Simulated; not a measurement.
C21H15CoO6⁺, that is Co(trop)3 with one electron fewer. The state is a doublet with charge 1. Geometry r2SCAN-D4/def2-SVP, that of the neutral singlet; atoms count from 1.

```xyz
43

Co   -0.0048   -0.0036    0.0012
O    -1.2273   -0.3130    1.3931
C    -0.7738    0.0526    2.5389
C    -1.5863   -0.1182    3.6822
C    -1.3361    0.1877    5.0175
C    -0.2033    0.7555    5.6108
C     0.9734    1.1554    4.9683
C     1.3190    1.0973    3.6205
C     0.5864    0.6213    2.5102
O     1.1219    0.6736    1.3428
H    -2.5572   -0.5640    3.4423
H    -2.1558   -0.0549    5.7033
H    -0.2419    0.9025    6.6945
H     1.7455    1.5796    5.6202
H     2.3086    1.4722    3.3390
O    -1.2026   -0.6317   -1.3022
C    -1.9517    0.3002   -1.7741
C    -2.9027   -0.0240   -2.7675
C    -3.8209    0.7851   -3.4320
C    -4.0640    2.1572   -3.3058
C    -3.4143    3.0527   -2.4493
C    -2.3933    2.8274   -1.5296
C    -1.7144    1.6347   -1.1935
O    -0.7910    1.6751   -0.3003
H    -2.8867   -1.0867   -3.0309
H    -4.4445    0.2616   -4.1655
H    -4.8471    2.5749   -3.9458
H    -3.7575    4.0920   -2.5058
H    -2.0329    3.6889   -0.9579
O     0.7870   -1.6941    0.2091
C     1.7765   -1.8775   -0.5907
C     2.4753   -3.1046   -0.5439
C     3.5624   -3.5498   -1.2917
C     4.2768   -2.9055   -2.3076
C     4.0470   -1.6223   -2.8156
C     3.0846   -0.6805   -2.4607
C     2.0627   -0.7422   -1.4870
O     1.2856    0.2705   -1.3357
H     2.0705   -3.7880    0.2099
H     3.9064   -4.5598   -1.0414
H     5.1048   -3.4656   -2.7527
H     4.7246   -1.3040   -3.6161
H     3.0910    0.2723   -3.0004
```

Single mean-field runs in def2-TZVP are fitted with def2-universal-jkfit.

(1) Estimate the Mulliken populations of the heavy atoms from the PBE0/def2-TZVP orbitals of the program.

(2) Where does the spin sit?

(3) And the Mayer bond orders between heavy atoms (over 0.3)?

## Answers

(1) 
| atom | charge (e) | spin (α − β) | d electrons |
| --- | --- | --- | --- |
| Co1 | 0.28 | 0.07 | 7.30 |
| O2 | -0.26 | 0.09 | – |
| C3 | 0.32 | 0.00 | – |
| C4 | -0.23 | 0.09 | – |
| C5 | -0.04 | -0.06 | – |
| C6 | -0.12 | 0.14 | – |
| C7 | -0.04 | -0.06 | – |
| C8 | -0.23 | 0.09 | – |
| C9 | 0.32 | 0.00 | – |
| O10 | -0.26 | 0.09 | – |
| O16 | -0.27 | 0.08 | – |
| C17 | 0.32 | 0.00 | – |
| C18 | -0.23 | 0.07 | – |
| C19 | -0.04 | -0.05 | – |
| C20 | -0.13 | 0.11 | – |
| C21 | -0.04 | -0.05 | – |
| C22 | -0.23 | 0.07 | – |
| C23 | 0.32 | 0.00 | – |
| O24 | -0.27 | 0.08 | – |
| O30 | -0.27 | 0.08 | – |
| C31 | 0.32 | 0.00 | – |
| C32 | -0.23 | 0.07 | – |
| C33 | -0.04 | -0.05 | – |
| C34 | -0.13 | 0.11 | – |
| C35 | -0.04 | -0.05 | – |
| C36 | -0.23 | 0.07 | – |
| C37 | 0.32 | 0.00 | – |
| O38 | -0.27 | 0.08 | – |
Mulliken values depend strongly on the basis.

(2) Summed by element: Co 0.07, O 0.48, C 0.48, H -0.03, of 1 unpaired in all. Largest on single atoms: C6 0.14, C20 0.11, C34 0.11.

(3) Co1–O2 0.65 (1.88 Å); Co1–O10 0.65 (1.88 Å); Co1–O16 0.65 (1.88 Å); Co1–O24 0.66 (1.88 Å); Co1–O30 0.66 (1.88 Å); Co1–O38 0.65 (1.88 Å); O2–C3 1.35 (1.29 Å); C3–C4 1.35 (1.41 Å); C3–C9 1.04 (1.47 Å); C4–C5 1.47 (1.39 Å); C5–C6 1.40 (1.40 Å); C6–C7 1.40 (1.40 Å); C7–C8 1.47 (1.39 Å); C8–C9 1.35 (1.41 Å); C9–O10 1.35 (1.29 Å); O16–C17 1.33 (1.29 Å); C17–C18 1.36 (1.41 Å); C17–C23 1.04 (1.47 Å); C18–C19 1.46 (1.39 Å); C19–C20 1.41 (1.40 Å); C20–C21 1.41 (1.40 Å); C21–C22 1.46 (1.39 Å); C22–C23 1.36 (1.41 Å); C23–O24 1.33 (1.29 Å); O30–C31 1.33 (1.29 Å); C31–C32 1.36 (1.41 Å); C31–C37 1.04 (1.47 Å); C32–C33 1.46 (1.39 Å); C33–C34 1.41 (1.40 Å); C34–C35 1.41 (1.40 Å); C35–C36 1.46 (1.39 Å); C36–C37 1.36 (1.41 Å); C37–O38 1.33 (1.29 Å).
